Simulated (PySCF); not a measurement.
A mixed set of molecules. Method used: TDDFT B3LYP/def2-SVPD, vertical, gas phase, core orbitals frozen in the response in PySCF 2.14.0, density-fitted response routines. Geometries: GFN2-xTB; one conformer of each isolated species. Triplets are in the Tamm–Dancoff approximation. 'Strongest' means the level of largest summed f among the lowest 8 singlets; it needn't be the same kind of state in each.

Question: Rank by computed lowest singlet excitation energy, highest first.
A. `CCN(C)C`
B. `N#C[C@H]1CCCOC1`
C. `N#CC[C@@H]1CCCO1`
D. `[H]/N=C\[C@H]1CC=COC1`
E. `C(=C/[P@](C)(=S)C#C)/C`
F. `CC(C)(C)N`
G. `O=C[C@@H]1CC=NCC1`

Answer: B (6.95 eV), C (6.45 eV), F (5.90 eV), A (5.60 eV), D (5.10 eV), G (4.26 eV), E (4.06 eV).

```csv
SMILES,S1 (eV),f (strongest),first f ≥ 0.01 (nm),strongest (eV),f (S1),S1 mainly
N#C[C@H]1CCCOC1,6.95,0.03,171,7.31,0.003,H→L (97%)
N#CC[C@@H]1CCCO1,6.45,0.02,192,7.68,0.013,H→L (98%)
CC(C)(C)N,5.90,0.08,210,8.39,0.034,H→L (97%)
CCN(C)C,5.60,0.08,222,6.87,0.023,H→L (98%)
[H]/N=C\[C@H]1CC=COC1,5.10,0.07,214,6.65,0.002,H-1→L (85%)
O=C[C@@H]1CC=NCC1,4.26,0.01,181,6.86,0.001,H-1→L (79%)
C#C[P@@](C)(=S)/C=C\C,4.06,0.07,305,5.29,0.018,H→L (98%)
```

H and L stand for HOMO and LUMO.

Mean S1 by what the SMILES shows (count): single bonds only 5.75 eV (2); a double or triple bond but no aromatic ring 5.36 eV (5).

- `N#C[C@H]1CCCOC1`: Löwdin shares by element: HOMO oxygen 52%, carbon 24% or more (atoms not listed hold the other 24%); LUMO carbon 37% or more (atoms not listed hold the other 63%).
- `N#CC[C@@H]1CCCO1`: Löwdin shares by element: HOMO oxygen 55%, carbon 18% or more, hydrogen 7% or more (atoms not listed hold the other 21%); LUMO carbon 24% or more, hydrogen 21% or more (atoms not listed hold the other 55%).
- `CC(C)(C)N`: Löwdin shares by element: HOMO nitrogen 62%, carbon 18% or more, hydrogen 6% or more; LUMO carbon 36% or more, hydrogen 7% or more (atoms not listed hold the other 56%).
- `CCN(C)C`: Löwdin shares by element: HOMO nitrogen 58%, carbon 23% or more (atoms not listed hold the other 19%); LUMO carbon 48% (atoms not listed hold the other 52%).
- `[H]/N=C\[C@H]1CC=COC1`: Löwdin shares by element: HOMO carbon 61% or more, oxygen 24% (atoms not listed hold the other 15%); LUMO carbon 41% or more, nitrogen 36%, hydrogen 5% or more (atoms not listed hold the other 18%).
- `O=C[C@@H]1CC=NCC1`: S1 has the pattern of n→π* at C=O.
- `C#C[P@@](C)(=S)/C=C\C`: Löwdin shares by element: HOMO sulfur 73%, phosphorus 12%, carbon 5% or more; LUMO carbon 54% or more, phosphorus 12% (atoms not listed hold the other 35%).

Timing: 7 timed runs behind this (TDDFT B3LYP/def2-SVPD; inputs of 16 to 17 atoms) took 35 s to 2.3 min of wall time each (median 53 s), on one thread of various Arm Neoverse and Intel Xeon processors (where recorded). Some hosts were shared with other jobs, which can slow a run.
